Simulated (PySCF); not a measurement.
Finite-field polarisability of Cl⁺ (chlorine, charge +1)

[Ne] 3s2 3p4, high-spin 3P determinant. Calculation: PySCF 2.14, in x2c-QZVPPall with one added diffuse shell each of s, p, d, f type (10s7p5d3f1g, 86 functions); scalar relativity by spin-free X2C-1e. Frozen: [Ne]. Energy changes in a uniform field (μhartree):

| axis | F (au) | HF | MP2 | CCSD | CCSD(T) |
| --- | --- | --- | --- | --- | --- |
| x | 0.0049 | -101.362 | -100.864 | -100.388 | -100.470 |
| x | 0.0098 | -405.513 | -403.530 | -401.622 | -401.954 |
| y | 0.0048 | -100.906 | -101.421 | -101.117 | -101.326 |
| y | 0.0096 | -403.755 | -405.825 | -404.607 | -405.443 |

By symmetry the remaining axis equals x.

(1) Derive α along x at CCSD(T) from the two fields.

(2) And the mean polarisability at each level?

## Answers

(1) With ΔE = −αF²/2 − γF⁴/24, α = −(16 ΔE(F) − ΔE(2F))/(6F²) = 8.369 bohr³.

(2) The components xx, yy, zz at CCSD(T) are 8.369, 8.795, 8.369, the third axis being equal by symmetry to one of the two computed. Means: HF 8.548, MP2 8.535, CCSD 8.500, CCSD(T) 8.511 bohr³.
